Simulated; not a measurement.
Values are calculated unless marked as measured or tabulated.
Correlation energies from several functionals, in hartree. Species: La3+ [Xe]; Og [Rn] 5f14 6d10 7s2 7p6. Level of theory: non-relativistic Kohn-Sham, exchange-only B88, spin-polarised, spherical densities, point nucleus (a radial shooting solver on a logarithmic mesh with Libxc functionals). Every spin shell is full or empty, so the densities are truly spherical. Functionals are evaluated on that one density, not self-consistently.

functional,La3+,Og
PW92,-5.3504,-12.883
VWN5,-5.3732,-12.931
PZ,-5.3513,-12.905
Wigner,-2.9081,-6.4039
Chachiyo,-5.2838,-12.759
PBEsol,-3.3890,-8.7200
LYP,-2.8128,-6.5793
P86,-3.4042,-8.7816
TPSS,-3.0020,-7.8492
revTPSS,-3.0348,-7.9039
Tao-Mo,-2.9040,-7.7185

Of two timed runs behind this, the shorter needed 0.3 s of wall time and the longer 0.51 s, on one thread (processor not recorded).
